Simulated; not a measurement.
Isolated molecules relaxed with PBE0-D4/def2-TZVP; ΔE leaves out vibrations. CCSD(T)/CBS is the MP2 limit (def2-TZVPP, def2-QZVPP) plus CCSD(T) − MP2 in def2-TZVPP, frozen cores. This one scheme is used for every species. Functionals use def2-TZVPP. Each species was taken in one conformer, which may not be the lowest.

`C[BH][AlH2]` + `CCO` → `CBOCC` + `[AlH3]`  (cleavage of the B–Al bond)

```json
{"level": "B97M-V", "ΔE (eV)": "-2.08"}
{"level": "CAM-B3LYP", "ΔE (eV)": "-2.04"}
```

Question: What does CCSD(T)/CBS give? (An estimate is asked.)

Answer: Computed: -1.95 eV. The listed levels differ from it by -0.13, -0.09 eV.

Largest T1 diagnostic among the species: 0.012.

Leaving LDA and LC-ωPBE aside and taking each functional with its dispersion term where it has one, the values, not all of them listed here, spread over 0.24 eV, from B97M-V to revPBE-D4. LDA lies −0.15 eV from PBE without D4. From BLYP to BHLYP (50 % exact exchange), in def2-TZVPP and without D4, ΔE moves by −0.08 eV.

CCSD(T)/CBS has its own doubt, a few kJ/mol and more with outer-core shells, so smaller differences from it don't rank the levels.

Wall times of runs on species here (4 to 14 atoms): LC-wPBE/def2-TZVPP single point, 1 s on 2 threads; PBE0-D4/def2-TZVP vibrational analysis (4 runs), 6 s to 5 min each on 2 to 4 threads. The processor was AMD EPYC 9R45 (where recorded). Some hosts were shared with other jobs. The program was a development build.
